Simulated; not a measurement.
Tm4+, configuration [Xe] 4f10 5d1 (not the ground configuration).

All-electron calculation, Dirac Kohn-Sham, exchange-only B88, spin-unpolarised, spherical densities, finite nucleus; open shells are shared between the two j in proportion to 2j + 1; Fermi nuclear charge, rms radius 5.2256 fm. Program: a radial shooting solver on a logarithmic mesh with Libxc functionals.

Energy parts (eV):
| part | energy |
|---|---|
| total | -369365.46 |
| kinetic | 409046.63 |
| electron-nucleus | -911595.23 |
| Hartree | 140849.22 |
| exchange | -7666.08 |

Orbitals (lengths in bohr, moments of r in powers of bohr; <r^-3> diverges for s and p1/2; r(max) is where P^2 peaks):
[
 {"orbital": "1s1/2", "occ.": "2", "eigenvalue (eV)": "-59271.60", "<r^-3>": "-", "r(max)": "0.01261", "small-component weight": "6.68e-02"},
 {"orbital": "2s1/2", "occ.": "2", "eigenvalue (eV)": "-10048.13", "<r^-3>": "-", "r(max)": "0.07208", "small-component weight": "1.50e-02"},
 {"orbital": "2p1/2", "occ.": "2", "eigenvalue (eV)": "-9581.776", "<r^-3>": "-", "r(max)": "0.05402", "small-component weight": "1.50e-02"},
 {"orbital": "2p3/2", "occ.": "4", "eigenvalue (eV)": "-8601.488", "<r^-3>": "12820", "r(max)": "0.06035", "small-component weight": "1.38e-02"},
 {"orbital": "3s1/2", "occ.": "2", "eigenvalue (eV)": "-2310.174", "<r^-3>": "-", "r(max)": "0.2035", "small-component weight": "4.84e-03"},
 {"orbital": "3p1/2", "occ.": "2", "eigenvalue (eV)": "-2104.648", "<r^-3>": "-", "r(max)": "0.1912", "small-component weight": "4.78e-03"},
 {"orbital": "3p3/2", "occ.": "4", "eigenvalue (eV)": "-1897.750", "<r^-3>": "2812", "r(max)": "0.2044", "small-component weight": "4.42e-03"},
 {"orbital": "3d3/2", "occ.": "4", "eigenvalue (eV)": "-1546.403", "<r^-3>": "479.9", "r(max)": "0.1611", "small-component weight": "4.30e-03"},
 {"orbital": "3d5/2", "occ.": "6", "eigenvalue (eV)": "-1501.210", "<r^-3>": "417.7", "r(max)": "0.1648", "small-component weight": "4.20e-03"},
 {"orbital": "4s1/2", "occ.": "2", "eigenvalue (eV)": "-506.6993", "<r^-3>": "-", "r(max)": "0.4641", "small-component weight": "1.57e-03"},
 {"orbital": "4p1/2", "occ.": "2", "eigenvalue (eV)": "-423.8684", "<r^-3>": "-", "r(max)": "0.4657", "small-component weight": "1.49e-03"},
 {"orbital": "4p3/2", "occ.": "4", "eigenvalue (eV)": "-376.5625", "<r^-3>": "644.0", "r(max)": "0.4934", "small-component weight": "1.36e-03"},
 {"orbital": "4d3/2", "occ.": "4", "eigenvalue (eV)": "-239.9307", "<r^-3>": "95.20", "r(max)": "0.4941", "small-component weight": "1.18e-03"},
 {"orbital": "4d5/2", "occ.": "6", "eigenvalue (eV)": "-231.2243", "<r^-3>": "81.44", "r(max)": "0.5030", "small-component weight": "1.14e-03"},
 {"orbital": "5s1/2", "occ.": "2", "eigenvalue (eV)": "-104.3867", "<r^-3>": "-", "r(max)": "1.060", "small-component weight": "3.59e-04"},
 {"orbital": "5p1/2", "occ.": "2", "eigenvalue (eV)": "-79.9718", "<r^-3>": "-", "r(max)": "1.139", "small-component weight": "2.98e-04"},
 {"orbital": "5p3/2", "occ.": "4", "eigenvalue (eV)": "-72.7508", "<r^-3>": "97.49", "r(max)": "1.214", "small-component weight": "2.64e-04"},
 {"orbital": "4f5/2", "occ.": "4.28571", "eigenvalue (eV)": "-64.3773", "<r^-3>": "13.74", "r(max)": "0.4811", "small-component weight": "7.72e-04"},
 {"orbital": "4f7/2", "occ.": "5.71429", "eigenvalue (eV)": "-62.9566", "<r^-3>": "13.20", "r(max)": "0.4858", "small-component weight": "7.58e-04"},
 {"orbital": "5d3/2", "occ.": "0.4", "eigenvalue (eV)": "-39.8557", "<r^-3>": "8.781", "r(max)": "1.515", "small-component weight": "1.52e-04"},
 {"orbital": "5d5/2", "occ.": "0.6", "eigenvalue (eV)": "-39.0663", "<r^-3>": "7.476", "r(max)": "1.546", "small-component weight": "1.47e-04"},
 {"orbital": "6s1/2", "occ.": "0", "eigenvalue (eV)": "-34.3526", "<r^-3>": "-", "r(max)": "2.479", "small-component weight": "8.36e-05"},
 {"orbital": "6p1/2", "occ.": "0", "eigenvalue (eV)": "-27.9811", "<r^-3>": "-", "r(max)": "2.804", "small-component weight": "6.80e-05"},
 {"orbital": "6p3/2", "occ.": "0", "eigenvalue (eV)": "-26.5924", "<r^-3>": "19.26", "r(max)": "2.958", "small-component weight": "6.33e-05"},
 {"orbital": "5f5/2", "occ.": "0", "eigenvalue (eV)": "-16.5846", "<r^-3>": "0.3992", "r(max)": "3.128", "small-component weight": "3.97e-05"},
 {"orbital": "5f7/2", "occ.": "0", "eigenvalue (eV)": "-16.5451", "<r^-3>": "0.3957", "r(max)": "3.143", "small-component weight": "3.97e-05"}
]

The highest occupied level is 5d5/2 at -39.066 eV. The electron density at the nucleus is 9.501e+05 e/bohr^3. The density falls to 0.001 e/bohr^3 at r = 3.16 bohr. Summed over all electrons, <r^2> = 31.90 bohr^2, which gives a Langevin (diamagnetic) susceptibility term of -25.3 x 10^-6 cm^3/mol.

Cost: the run behind this needed 0.24 s on one thread (processor not recorded).
